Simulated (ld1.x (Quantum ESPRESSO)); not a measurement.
**V: PAW pseudisation with LDA (PZ), fully relativistic reference atom.**

vanadium (V), PAW, made with ld1.x (Quantum ESPRESSO) 7.5 (LDA (PZ), fully relativistic). Core [Ne], reference 3s2 3p6 3d3 4s2 4p0. Waves: 3s (bound): rcut 1.25, rcutus 1.50 bohr; 4s (bound): rcut 1.25, rcutus 1.50 bohr; 3p (bound): rcut 1.45, rcutus 1.60 bohr; 4p (bound, empty): rcut 1.45, rcutus 1.60 bohr; 3d (bound): rcut 0.90, rcutus 1.15 bohr; 3d channel at 0.3 Ry: rcut 0.90, rcutus 1.15 bohr. Local part: all-electron potential smoothed inside 0.85 bohr (lloc = -1). Core correction: a·sin(br)/r model core inside 0.85 bohr. Augmentation charge: GAUSS, radius 0.90 bohr.

Open shells are filled in proportion to 2j + 1 (rel_dist='average').

All-electron outer shells of the reference configuration (LDA (PZ), scalar-relativistic, ld1.x):

```csv
shell,level (eV),outermost node (bohr),outermost maximum (bohr)
2s,-601.09,0.09,0.26
2p,-502.84,–,0.21
3s,-69.83,0.38,0.82
3p,-43.95,0.35,0.84
3d,-5.38,–,0.88
4s,-4.85,1.17,2.72
4p,-1.53,1.30,3.63
```

Tests: 3s2 3p6 3d3 4s1 4p0; 3s2 3p6 3d3 4s0 4p0; 3s2 3p6 3d2 4s0 4p0; 3s2 3p6 3d4 4s0 4p0; 3s2 3p6 3d2 4s2 4p1; 3s2 3p6 3d1 4s0 4p0; 3s2 3p6 3d3 4s1.5 4p0. Which has the largest error in its energy relative to the reference configuration, and how large is it?

3s2 3p6 3d1 4s0 4p0, with +44 meV (all-electron minus pseudo) on +97.78 eV.

The ghost test of this file was not conclusive.

The run behind this took 2.6 s on one thread (processor not recorded).
